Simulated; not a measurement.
Bk12+, 85 electrons, occupied as [Hg] 5f3 6p2. All-electron calculation, Dirac Kohn-Sham, BLYP, spin-unpolarised, spherical densities, finite nucleus; open shells fill j = l - 1/2 first; Fermi nuclear charge, rms radius 5.82 fm (estimated from 0.836 A^(1/3) + 0.57 fm). Program: a radial shooting solver on a logarithmic mesh with Libxc functionals.

Unscreened Slater integrals over Kohn-Sham orbitals (cm^-1). Large and small components are both included. Empty in this configuration: 5f7/2.

| integral | value |
|---|---|
| F0(5f5/2,5f5/2) | 210340 |
| F2(5f5/2,5f5/2) | 109060 |
| F4(5f5/2,5f5/2) | 73100 |
| F0(5f5/2,6p1/2) | 174820 |
| G2(5f5/2,6p1/2) | 50007 |
| F0(5f5/2,6s1/2) | 181970 |
| G3(5f5/2,6s1/2) | 50427 |
| F0(5f5/2,5d5/2) | 228890 |
| F2(5f5/2,5d5/2) | 116760 |
| F4(5f5/2,5d5/2) | 78005 |
| G1(5f5/2,5d5/2) | 144030 |
| G3(5f5/2,5d5/2) | 90648 |
| G5(5f5/2,5d5/2) | 65339 |
| F0(5f5/2,5f7/2) | 208900 |
| F2(5f5/2,5f7/2) | 108340 |
| F4(5f5/2,5f7/2) | 72626 |
| G2(5f5/2,5f7/2) | 108160 |
| G4(5f5/2,5f7/2) | 72523 |
| G6(5f5/2,5f7/2) | 53993 |
| F0(6p1/2,6p1/2) | 156990 |
| F0(6p1/2,6s1/2) | 161430 |
| G1(6p1/2,6s1/2) | 112390 |
| F0(6p1/2,5d5/2) | 183540 |
| G3(6p1/2,5d5/2) | 26292 |
| F0(6p1/2,5f7/2) | 174130 |
| G4(6p1/2,5f7/2) | 39714 |
| F0(6s1/2,6s1/2) | 166440 |
| F0(6s1/2,5d5/2) | 191990 |
| G2(6s1/2,5d5/2) | 35442 |
| F0(6s1/2,5f7/2) | 181180 |
| G3(6s1/2,5f7/2) | 51594 |
| F0(5d5/2,5d5/2) | 254310 |
| F2(5d5/2,5d5/2) | 135100 |
| F4(5d5/2,5d5/2) | 92596 |
| F0(5d5/2,5f7/2) | 226950 |
| F2(5d5/2,5f7/2) | 115300 |
| F4(5d5/2,5f7/2) | 76862 |
| G1(5d5/2,5f7/2) | 141780 |
| G3(5d5/2,5f7/2) | 89157 |
| G5(5d5/2,5f7/2) | 64258 |
| F0(5f7/2,5f7/2) | 207490 |
| F2(5f7/2,5f7/2) | 107690 |
| F4(5f7/2,5f7/2) | 72209 |
| F6(5f7/2,5f7/2) | 53762 |

Timing: the run behind this needed 0.19 s on one thread (processor not recorded).
